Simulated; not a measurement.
Ho2+, configuration [Xe] 4f11 (the NIST ground configuration).

All-electron calculation, scalar-relativistic Kohn-Sham, OLYP, spin-polarised, spherical densities, finite nucleus; open shells are filled with parallel spins first (spin-orbit coupling, left out, can overturn this in heavy ions); Fermi nuclear charge, rms radius 5.2022 fm. Program: a radial shooting solver on a logarithmic mesh with Libxc functionals.

Energy parts (eV):
part                      energy
total                 -343385.96
kinetic                371287.67
electron-nucleus      -840535.16
Hartree                133340.90
exchange-correlation    -7479.37

Orbitals (lengths in bohr, moments of r in powers of bohr; r(max) is where P^2 peaks; r(90%) holds 90 % of the orbital's charge):
orbital  occ.  eigenvalue (eV)      <r^4>  r(90%)   r(max)      <r^2>
1s up       1        -55496.46  9.260e-07  0.0376  0.01312  0.0005884
1s down     1        -55496.46  9.260e-07  0.0376  0.01312  0.0005884
2s up       1        -9300.428  0.0001447   0.136  0.07462   0.009170
2s down     1        -9300.385  0.0001446   0.136  0.07462   0.009169
2p up       3        -8243.113  0.0001094   0.127  0.06061   0.007440
2p down     3        -8243.082  0.0001094   0.127  0.06061   0.007439
3s up       1        -2089.321   0.005496   0.337   0.2113    0.06038
3s down     1        -2087.972   0.005487   0.337   0.2112    0.06033
3p up       3        -1766.105   0.005791   0.342   0.2077    0.06071
3p down     3        -1764.755   0.005779   0.342   0.2076    0.06064
3d up       5        -1356.088   0.004556   0.323   0.1695    0.05068
3d down     5        -1355.060   0.004542   0.323   0.1694    0.05061
4s up       1        -425.0882     0.1343   0.745   0.4836     0.3038
4s down     1        -422.2768     0.1343   0.745   0.4836     0.3038
4p up       3        -318.6672     0.1774   0.800   0.5053     0.3441
4p down     3        -315.8921     0.1776   0.800   0.5053     0.3442
4d up       5        -174.9505     0.2779   0.896   0.5226     0.4123
4d down     5        -172.1919     0.2796   0.897   0.5226     0.4131
5s up       1         -65.4173      4.894    1.83    1.133      1.812
5s down     1         -64.0169      5.069    1.85    1.139      1.842
5p up       3         -40.5679      10.22    2.20    1.294      2.549
5p down     3         -39.5969      10.73    2.23    1.304      2.607
4f up       7         -18.6326      2.714    1.44   0.5224     0.9206
4f down     4         -16.1946      3.593    1.51   0.5241      1.012
6s up       0         -15.2502      236.0    4.83    3.122      12.87
6s down     0         -15.1073      243.5    4.87    3.146      13.08
5d up       0         -13.7268      99.66    3.96    1.875      7.456
5d down     0         -13.4450      107.5    4.03    1.913      7.757

The highest occupied level is 4f down at -16.195 eV. The density falls to 0.001 e/bohr^3 at r = 3.37 bohr. The electron density at the nucleus is 8.474e+05 e/bohr^3 (large components only).

The run behind this took 0.31 s on one thread (processor not recorded).
